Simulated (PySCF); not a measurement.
**Spin-rotation constants: C5H5BrO3**

Geometry:
| atom | x (Å) | y (Å) | z (Å) |
| --- | --- | --- | --- |
| C1 | -2.125 | 0.178 | 0.454 |
| C2 | -1.198 | -0.037 | -0.744 |
| C3 | 0.225 | -0.026 | -0.329 |
| O4 | 0.766 | 0.905 | 0.406 |
| O5 | 1.069 | -0.952 | -0.659 |
| C6 | 2.275 | -0.631 | -0.113 |
| Br7 | 3.719 | -1.753 | -0.431 |
| C8 | 2.182 | 0.570 | 0.605 |
| O9 | 2.904 | 1.269 | 1.252 |
| H10 | -3.156 | 0.220 | 0.116 |
| H11 | -1.880 | 1.113 | 0.952 |
| H12 | -2.027 | -0.634 | 1.169 |
| H13 | -1.398 | -0.991 | -1.234 |
| H14 | -1.358 | 0.768 | -1.468 |

The calculation used GIAO B3LYP/pcSseg-1 magnetisability, rotational g tensor and spin-rotation constants, non-relativistic, gas phase (PySCF 2.14.0). Geometry: GFN2-xTB.

The bonding changed while the geometry was optimised; results refer to the coordinates, not to the name. The calculation is non-relativistic, which matters for the atoms heavier than Zn.

**Question.** Give the nuclear spin-rotation constants along the inertial axes (H = +C I·J) beside the isotropic shieldings.

**Answer.** Rotational constants 2.4792, 0.5973, 0.4948 GHz. A star marks the isotopologue with that one atom substituted, in its own axes.
| atom | isotope | Caa (kHz) | Cbb (kHz) | Ccc (kHz) | mean (kHz) | σ (ppm) |
| --- | --- | --- | --- | --- | --- | --- |
| Br7 | 79Br | 1.370 | 1.270 | 0.931 | 1.190 | 2127.6 |
| H10 | 1H | -0.018 | -0.053 | -0.056 | -0.042 | 30.5 |
| H11 | 1H | -0.241 | 0.008 | -0.057 | -0.097 | 30.0 |
| H12 | 1H | -0.240 | -0.071 | 0.003 | -0.103 | 30.7 |
| H13 | 1H | -0.269 | 0.022 | -0.059 | -0.102 | 29.1 |
| H14 | 1H | -0.202 | -0.067 | 0.003 | -0.089 | 28.9 |
| C1 | 13C* | 0.355 | 0.084 | 0.069 | 0.169 | 168.4 |
| C2 | 13C* | 0.404 | 0.099 | 0.080 | 0.194 | 153.0 |
| C3 | 13C* | 1.084 | 0.275 | 0.122 | 0.494 | 9.2 |
| O4 | 17O* | -1.048 | -0.307 | -0.079 | -0.478 | -49.7 |
| O5 | 17O* | -0.999 | -0.276 | -0.074 | -0.450 | -16.7 |
| C6 | 13C* | 0.891 | 0.151 | 0.119 | 0.387 | 74.3 |
| C8 | 13C* | 1.255 | 0.147 | 0.164 | 0.522 | 22.9 |
| O9 | 17O* | -0.856 | -0.240 | -0.049 | -0.382 | 50.9 |

For the geometry as given, no vibrational averaging.

Timing: the PySCF run behind this (14 atoms in its input) took 52 s of wall time on one thread of Arm Neoverse V1, with a peak memory of 0.94 GiB. The host was shared with other jobs, which can slow a run.
